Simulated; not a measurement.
The gradient vanishes at this geometry of C2H7NSi (point group Cs).

```xyz
11

Si     0.0297     0.5768    -0.2065
C     -1.3202    -0.6344     0.3965
N     -2.5774    -0.3959     0.4780
C      1.7436    -0.1946    -0.1610
H     -0.3343     0.9997    -1.5979
H     -0.0365     1.7946     0.6653
H     -1.0142    -1.6501     0.7132
H     -2.7959     0.5671     0.1684
H      1.7917    -1.0839    -0.8059
H      2.0110    -0.4985     0.8613
H      2.5027     0.5190    -0.5115
```
Charge 0, spin multiplicity 1.

**Question.** A frequency calculation with PBE/def2-TZVP, restricted follows. What does it show?

**Answer.** First-order saddle, 80i cm⁻¹. Modes (cm⁻¹): 80i, 140, 146, 323, 406, 554 (the lowest ones). The lowest imaginary mode moves mainly H7, H8. Stepping along it and relaxing lowers the energy by 0.92 kcal/mol: the bonds are kept (that point against this one: another conformation, C–Si–C–N torsions 121° against 180°), and the point group is then C1 (minimum). Another start of this set ends 13.8 kcal/mol lower than the final point (C=C[SiH2]N; C1).
